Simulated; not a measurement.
The numbers below are computed, except where a source is named.
Q: The moscovium ion Mc31+ is in [Xe] 4f14 5d10 5f(5/2: 5, 7/2: 0) 6s1. Code: a radial shooting solver on a logarithmic mesh with Libxc functionals. Model: Dirac Kohn-Sham, PBE, spin-unpolarised, spherical densities, finite nucleus; Fermi nuclear charge, rms radius of each element as measured or else 0.836 A^(1/3) + 0.57 fm. Sub-shells are occupied by j as written (lower j first in brackets). One electron is removed from 6s1/2, 5d3/2, 5d5/2, 5f5/2 in turn, with full relaxation. Which removal costs least, and what does each cost?

A: 6s1/2 900.64 eV; 5f5/2 907.92 eV; 5d5/2 1120.0 eV; 5d3/2 1162.2 eV. The 6s1/2 electron leaves first.

Cost: 5 timed runs behind this took 0.22 s of wall time each, on one thread (processor not recorded).
